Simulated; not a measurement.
Reactions of `C#[C][AlH][CH2]C`.

Program: an electronic-structure code. Geometries: PBE0-D4/def2-TZVP. ΔE: electronic, gas phase. CCSD(T)/CBS is the MP2 limit (def2-TZVPP, def2-QZVPP) plus CCSD(T) − MP2 in def2-TZVPP, frozen cores. This one scheme is used for every species. DFT in def2-TZVPP. For Ga, Ge, Mg, Se outer-core shells are correlated without core-valence functions, which leaves a few kJ/mol of doubt a bond. Scalar relativity is left out up to krypton. Each species was taken in one conformer, which may not be the lowest. Close contacts that the SMILES don't draw, and that count in the energies: O···B 1.67 Å in `BC(O)CC`.

| reaction | CCSD/CBS(def2) (kJ/mol) | ωB97X-V (kJ/mol) | MP2/CBS(def2) (kJ/mol) | CCSD(T)/CBS(def2) (kJ/mol) |
| --- | --- | --- | --- | --- |
| `C#[C][AlH][CH2]C` + `B1C=N1` → `CB1C=N1` + `C#[C][AlH][CH3]` | -69 | -69 | -70 | -69 |
| `C#[C][AlH][CH2]C` + `C=N` → `C=[N][AlH][CH2]C` + acetylene | -12 | -13 | -13 | -11 |
| `C#[C][AlH][CH2]C` + CH₃OH → `C#COC` + `C[CH2][AlH2]` | 157 | 139 | 161 | 157 |
| `C#[C][AlH][CH2]C` + methyl acrylate → `C#CCOC(=O)C=C` + `C[CH2][AlH2]` | 101 | 94 | 103 | 101 |
| `C#[C][AlH][CH2]C` + `[OH][MgH]` → `C#[C][AlH][OH]` + `C[CH2][MgH]` | 7 | 7 | 9 | 6 |
| `C#[C][AlH][CH2]C` + `CC[BH][AlH2]` → `C#[C][AlH][CH3]` + `CCC[BH][AlH2]` | -19 | -19 | -20 | -20 |
| `C#[C][AlH][CH2]C` + `P[SeH]` → `C[Se]P` + `C#[C][AlH][CH3]` | -15 | -14 | -20 | -17 |
| `C#[C][AlH][CH2]C` + `[OH][Ga]([F])[Cl]` → `CC[O][Ga]([F])[Cl]` + `C#[C][AlH2]` | 73 | 67 | 82 | 74 |
| `C#[C][AlH][CH2]C` + `B[CH](O)[GeH3]` → `C#[C][AlH][GeH3]` + `BC(O)CC` | -26 | -30 | -20 | -25 |
| `C#[C][AlH][CH2]C` + ethanol → `C#[C][AlH2]` + `CCC(C)O` | 13 | 11 | 13 | 12 |

Largest T1 diagnostic: 0.015, for `C#CCOC(=O)C=C`.

Wall-clock times of runs on species here (4 to 15 atoms): PBE0-D4/def2-TZVPP single point (27 runs), 0.4 to 4.5 s each on 2 to 4 threads, plus one NVIDIA H100 GPU for 2 of the runs; PBE0-D4/def2-TZVP vibrational analysis (23 runs), 4.2 s to 3.8 min each on 2 to 4 threads, plus one NVIDIA H100 GPU for one of the runs. They ran on various AMD EPYC, Arm Neoverse and Intel Xeon processors (where recorded). Some hosts and some GPUs were shared, and the program was a development build.
